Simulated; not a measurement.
Species: Md V. Configuration: [Rn] 5f11.

All-electron calculation, scalar-relativistic Kohn-Sham, r2SCAN, spin-polarised, spherical densities, finite nucleus; open shells are filled with parallel spins first (spin-orbit coupling, left out, can overturn this in heavy ions); meta-GGA in the generalised Kohn-Sham scheme; Fermi nuclear charge, rms radius 5.89 fm (estimated from 0.836 A^(1/3) + 0.57 fm). Program: a radial shooting solver on a logarithmic mesh with Libxc functionals.

Energy parts (eV):
part                       energy
total                  -968981.67
kinetic                1190693.36
electron-nucleus      -2495663.87
Hartree                 351208.44
exchange-correlation    -15219.61

Orbitals (lengths in bohr, moments of r in powers of bohr; r(max) is where P^2 peaks):
| orbital | occ. | eigenvalue (eV) | <r^4> | r(max) | <r^2> |
|---|---|---|---|---|---|
| 1s down | 1 | -146413.7 | 1.171e-07 | 0.006774 | 0.0001988 |
| 1s up | 1 | -146413.7 | 1.171e-07 | 0.006774 | 0.0001988 |
| 2s up | 1 | -28488.72 | 0.00001525 | 0.04153 | 0.002930 |
| 2s down | 1 | -28488.71 | 0.00001525 | 0.04153 | 0.002930 |
| 2p up | 3 | -22797.16 | 0.00001548 | 0.03659 | 0.002775 |
| 2p down | 3 | -22797.15 | 0.00001548 | 0.03659 | 0.002775 |
| 3s up | 1 | -7453.865 | 0.0005355 | 0.1184 | 0.01881 |
| 3s down | 1 | -7453.162 | 0.0005355 | 0.1184 | 0.01880 |
| 3p up | 3 | -5902.670 | 0.0006939 | 0.1236 | 0.02104 |
| 3p down | 3 | -5901.913 | 0.0006938 | 0.1236 | 0.02104 |
| 3d up | 5 | -4743.698 | 0.0005454 | 0.1017 | 0.01771 |
| 3d down | 5 | -4743.115 | 0.0005452 | 0.1017 | 0.01771 |
| 4s up | 1 | -2042.153 | 0.01031 | 0.2626 | 0.08508 |
| 4s down | 1 | -2041.840 | 0.01032 | 0.2626 | 0.08510 |
| 4p up | 3 | -1536.134 | 0.01511 | 0.2851 | 0.1021 |
| 4p down | 3 | -1535.956 | 0.01510 | 0.2852 | 0.1021 |
| 4d up | 5 | -1092.250 | 0.01858 | 0.2877 | 0.1104 |
| 4d down | 5 | -1092.010 | 0.01856 | 0.2877 | 0.1104 |
| 4f up | 7 | -647.1245 | 0.01871 | 0.2461 | 0.1041 |
| 4f down | 7 | -646.5592 | 0.01868 | 0.2462 | 0.1041 |
| 5s up | 1 | -510.1994 | 0.1686 | 0.5347 | 0.3479 |
| 5s down | 1 | -508.3755 | 0.1675 | 0.5341 | 0.3468 |
| 5p up | 3 | -348.5781 | 0.2856 | 0.5989 | 0.4488 |
| 5p down | 3 | -346.0882 | 0.2841 | 0.5980 | 0.4474 |
| 5d up | 5 | -195.2893 | 0.5367 | 0.6654 | 0.5993 |
| 5d down | 5 | -192.4180 | 0.5373 | 0.6643 | 0.5987 |
| 6s up | 1 | -110.1279 | 3.670 | 1.109 | 1.608 |
| 6s down | 1 | -108.1392 | 3.785 | 1.112 | 1.631 |
| 6p up | 3 | -70.0140 | 8.513 | 1.332 | 2.426 |
| 6p down | 3 | -68.7884 | 8.828 | 1.339 | 2.469 |
| 5f up | 7 | -54.1320 | 2.536 | 0.7917 | 1.166 |
| 5f down | 4 | -51.4828 | 2.726 | 0.7925 | 1.198 |
| 6d up | 0 | -35.1297 | 33.98 | 1.765 | 4.716 |
| 6d down | 0 | -34.4882 | 35.48 | 1.779 | 4.814 |
| 7s up | 0 | -33.4511 | 88.62 | 2.496 | 7.974 |
| 7s down | 0 | -32.9606 | 92.00 | 2.512 | 8.114 |

The highest occupied level is 5f down at -51.483 eV. Spin moment in Bohr magnetons: 3. The density falls to 0.001 e/bohr^3 at r = 3.11 bohr. For comparison, the ionisation energy in NIST's Atomic Spectra Database is 54 eV (theoretical). In exact Kohn-Sham theory the highest level is minus the ionisation energy, but local and semilocal functionals leave it too shallow, through self-interaction and a potential that decays too fast; potentials with the right tail come closer. Summed over all electrons, <r^2> = 43.96 bohr^2, which gives a Langevin (diamagnetic) susceptibility term of -34.8 x 10^-6 cm^3/mol.

The calculation behind this needed 0.46 s on one thread (processor not recorded).
